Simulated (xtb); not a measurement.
xtb input (GFN2-xTB):

```bash
xtb mol.xyz --gfn 2 --sp --chrg 0 --uhf 1
```
mol.xyz:
```
6

S      0.06884914    -0.00016779     0.00091141
H     -1.27690035     0.00311193    -0.01690334
H      0.04728824     1.48098897     0.01190052
H      0.04036881    -1.48120260    -0.01074014
H      0.02419628    -0.01138032     1.48155026
H      0.06346077     0.01116670    -1.48038987
```

End of the output:

```
         :::::::::::::::::::::::::::::::::::::::::::::::::::::
         ::                     SUMMARY                     ::
         :::::::::::::::::::::::::::::::::::::::::::::::::::::
         :: total energy              -5.569452247464 Eh    ::
         :: gradient norm              0.032819813832 Eh/a0 ::
         :: HOMO-LUMO gap              6.519546980239 eV    ::
         ::.................................................::
         :: SCC energy                -5.589339979145 Eh    ::
         :: -> isotropic ES            0.000764499316 Eh    ::
         :: -> anisotropic ES          0.000344398339 Eh    ::
         :: -> anisotropic XC          0.001321356924 Eh    ::
         :: -> dispersion             -0.001544109260 Eh    ::
         :: repulsion energy           0.019887731680 Eh    ::
         :: add. restraining           0.000000000000 Eh    ::
         :: total charge              -0.000000000000 e     ::
         :::::::::::::::::::::::::::::::::::::::::::::::::::::

           -------------------------------------------------
          |                Property Printout                |
           -------------------------------------------------

    * Orbital Energies and Occupations

         #    Occupation            Energy/Eh            Energy/eV
      -------------------------------------------------------------
         1        2.0000           -0.7470060             -20.3271
         2        2.0000           -0.5240036             -14.2589
         3        2.0000           -0.5240036             -14.2589
         4        2.0000           -0.5211976             -14.1825
         5        2.0000           -0.3726435             -10.1401
         6        1.0000           -0.3264762              -8.8839 (HOMO)
         7                         -0.0868873              -2.3643 (LUMO)
         8                         -0.0655212              -1.7829
         9                         -0.0655212              -1.7829
        10                         -0.0509008              -1.3851
        11                         -0.0003548              -0.0097
        12                         -0.0003548              -0.0097
        13                          0.5902696              16.0621
        14                          0.6857714              18.6608
      -------------------------------------------------------------
                  HL-Gap            0.2395889 Eh            6.5195 eV
             Fermi-level           -0.2781208 Eh           -7.5681 eV

     #   Z          covCN         q      C6AA      α(0)
Note: The following floating-point exceptions are signalling: IEEE_DENORMAL
normal termination of xtb
     1  16 S        4.496    -0.167   148.102    20.482
     2   1 H        0.922     0.150     1.389     1.843
     3   1 H        0.894     0.004     2.996     2.709
     4   1 H        0.894     0.004     2.996     2.709
     5   1 H        0.894     0.004     2.996     2.709
     6   1 H        0.894     0.004     2.996     2.709

 Mol. C6AA /au·bohr⁶  :        410.647079
 Mol. C8AA /au·bohr⁸  :      12840.823638
 Mol. α(0) /au        :         33.160877

Wiberg/Mayer (AO) data.
largest (>0.10) Wiberg bond orders for each atom

 ---------------------------------------------------------------------------
     #   Z sym  total        # sym  WBO       # sym  WBO       # sym  WBO
 ---------------------------------------------------------------------------
     1  16 S    4.060 --     2 H    0.909     6 H    0.788     3 H    0.788
                             5 H    0.788     4 H    0.788
     2   1 H    0.976 --     1 S    0.909
     3   1 H    0.976 --     1 S    0.788
     4   1 H    0.976 --     1 S    0.788
     5   1 H    0.976 --     1 S    0.788
     6   1 H    0.976 --     1 S    0.788
 ---------------------------------------------------------------------------

Topologies differ in total number of bonds
Writing topology from bond orders to xtbtopo.mol

molecular dipole:
                 x           y           z       tot (Debye)
 q only:       -0.383       0.001      -0.005
   full:       -0.677       0.002      -0.009       1.722
molecular quadrupole (traceless):
                xx          xy          yy          xz          yz          zz
 q only:        0.809      -0.003      -0.405       0.016      -0.000      -0.405
  q+dip:        1.039      -0.004      -0.519       0.021      -0.000      -0.519
   full:        1.133      -0.004      -0.566       0.022      -0.000      -0.566

           -------------------------------------------------
          | TOTAL ENERGY               -5.569452247464 Eh   |
          | GRADIENT NORM               0.032819813832 Eh/α |
          | HOMO-LUMO GAP               6.519546980239 eV   |
           -------------------------------------------------

------------------------------------------------------------------------
------------------------------------------------------------------------
 total:
 SCF:
```
